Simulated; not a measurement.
A set of 12 reactions (redistribution), with CCSD(T)/CBS values in kJ/mol:

```json
{"reaction": "`F[SiH2][AlH2]` + `[SiH3]CC[SiH2]Cl` → `[AlH2][SiH2][SiH2]Cl` + `FCC[SiH3]`", "ΔE": "159.0"}
{"reaction": "`[NH2][SnH2][NH2]` + `[SiH3][GaH2]` → `[NH2][SnH3]` + `[NH2][GaH][SiH3]`", "ΔE": "-58.9"}
{"reaction": "`[F][AlH][SeH]` + `[NH2][Zr]([F])([F])[F]` → `[NH2][AlH][SeH]` + `[F][Zr]([F])([F])[F]`", "ΔE": "-18.8"}
{"reaction": "`C[Se][In]([F])[F]` + `ClB(Cl)[SeH]` → `C[Se]B(Cl)Cl` + `[F][In]([F])[SeH]`", "ΔE": "-11.2"}
{"reaction": "`C[CH](C)[AlH][SH]` + `CBNC[SiH3]` → `[SiH3]C[NH][AlH][SH]` + `CBC(C)C`", "ΔE": "42.6"}
{"reaction": "`C[SiH2]SS` + `O[SiH](F)[SiH2]F` → `F[SiH2]SS` + `C[SiH2][SiH](O)F`", "ΔE": "-11.8"}
{"reaction": "`[CH3][Al]([CH3])[OH]` + `C[SiH](F)F` → `[CH3][Al]([CH3])[F]` + `C[SiH](O)F`", "ΔE": "-9.5"}
{"reaction": "`[NH2][GaH][SiH2][SiH3]` + `OC(F)[TeH]` → `FC([SiH3])[TeH]` + `[NH2][GaH][SiH2]O`", "ΔE": "-100.9"}
{"reaction": "`Cl[Si](Cl)(Cl)I` + `I[SiH]1CO1` → `Cl[Si](Cl)(I)I` + `Cl[SiH]1CO1`", "ΔE": "-0.2"}
{"reaction": "`[NH2][GaH][SiH2][SiH3]` + `C=C([SiH3])S` → `C=C(S)[SiH2][SiH3]` + `[NH2][GaH][SiH3]`", "ΔE": "7.3"}
{"reaction": "`F[SiH2][AlH2]` + `O[SiH](O)/C=C\\[SiH2]F` → `F[SiH2]/C=C\\[SiH2]F` + `O[SiH](O)[AlH2]`", "ΔE": "26.0"}
{"reaction": "`[F][Al]([SH])[Br]` + `CO[SiH](O)O[SiH3]` → `[OH][Al]([F])[SH]` + `CO[SiH](Br)O[SiH3]`", "ΔE": "34.4"}
```

Isolated molecules relaxed with PBE0-D4/def2-TZVP; ΔE leaves out vibrations. CCSD(T)/CBS is the MP2 limit (def2-TZVPP, def2-QZVPP) plus CCSD(T) − MP2 in def2-TZVPP, frozen cores. Double bonds are as drawn, so ΔE can hold a change between cis and trans. Functionals use def2-TZVPP. B3LYP here is the variant with VWN-RPA as its local correlation; programs differ in this. def2 core potentials past Kr. For Br, Ga, I, In, Se, Sn, Te, Zr outer-core shells are correlated without core-valence functions, which leaves a few kJ/mol of doubt a bond. Scalar relativity is left out up to krypton. One conformer a species, not always the lowest. Close contacts that the SMILES don't draw, and that count in the energies: Cl···Al 2.53 Å in `[AlH2][SiH2][SiH2]Cl`.

Task: Give the mean, mean absolute and largest difference (level minus CCSD(T)/CBS, kJ/mol) for: PBE-D4, PBE0-D4, B3LYP-D4, ωB97X-V, ωB97M-V, PBE, PBE0, HF/def2-TZVPP, CCSD(T)/def2-TZVPP, MP2/def2-QZVPP, SCS-MP2/def2-QZVPP, HF/CBS(def2), MP2/CBS(def2), CCSD/CBS(def2). (Best estimate.)

Result: The calculation gave: 
| level | mean | mean absolute | largest |
| --- | --- | --- | --- |
| PBE-D4 | -0.7 | 8.0 | -32.9 |
| PBE0-D4 | 0.1 | 5.5 | 25.8 |
| B3LYP-D4 | 0.2 | 2.5 | 8.9 |
| ωB97X-V | -0.4 | 3.1 | 11.3 |
| ωB97M-V | -0.4 | 2.3 | -7.5 |
| PBE | -0.3 | 8.3 | -33.1 |
| PBE0 | 0.4 | 6.1 | 25.9 |
| HF/def2-TZVPP | 3.0 | 5.4 | 19.5 |
| CCSD(T)/def2-TZVPP | 0.4 | 2.1 | 7.7 |
| MP2/def2-QZVPP | -0.3 | 2.6 | 13.0 |
| SCS-MP2/def2-QZVPP | 0.1 | 2.9 | 14.0 |
| HF/CBS(def2) | 3.0 | 6.2 | 23.5 |
| MP2/CBS(def2) | -0.4 | 2.9 | 14.0 |
| CCSD/CBS(def2) | 0.4 | 1.4 | 5.7 |

The largest T1 diagnostic in the set is 0.018, for `[F][Zr]([F])([F])[F]` (customary mark 0.02).

CCSD(T)/CBS is a level of theory with its own doubt, and the functionals carry their triple-zeta basis error, so these figures describe this set and don't rank the functionals.

Wall-clock times of runs on species here (5 to 16 atoms): PBE-D4/def2-TZVPP single point (45 runs), 0.6 to 9.5 s each on 2 to 4 threads, plus one NVIDIA H100 GPU for 5 of the runs; B3LYP-D4/def2-TZVPP single point (45 runs), 0.9 to 36 s each on 2 to 4 threads, plus one NVIDIA H100 GPU for 5 of the runs; wB97X-V/def2-TZVPP single point (45 runs), 1.6 to 28 s each on 2 to 4 threads, plus one NVIDIA H100 GPU for 5 of the runs; MP2/def2-QZVPP single point (43 runs), 3.2 to 46 s each on 2 to 4 threads, plus one NVIDIA H100 GPU for 6 of the runs; CCSD(T)/def2-QZVPP single point (2 runs), 15 s to 2.1 min each on one NVIDIA H100 GPU, with 2 threads; PBE0-D4/def2-TZVP vibrational analysis (34 runs), 22 s to 4.8 min each on 2 to 4 threads, plus one NVIDIA H100 GPU for one of the runs. They ran on various AMD EPYC, Arm Neoverse and Intel Xeon processors (where recorded). Some hosts and some GPUs were shared, so the times are rough. The program was a development build.
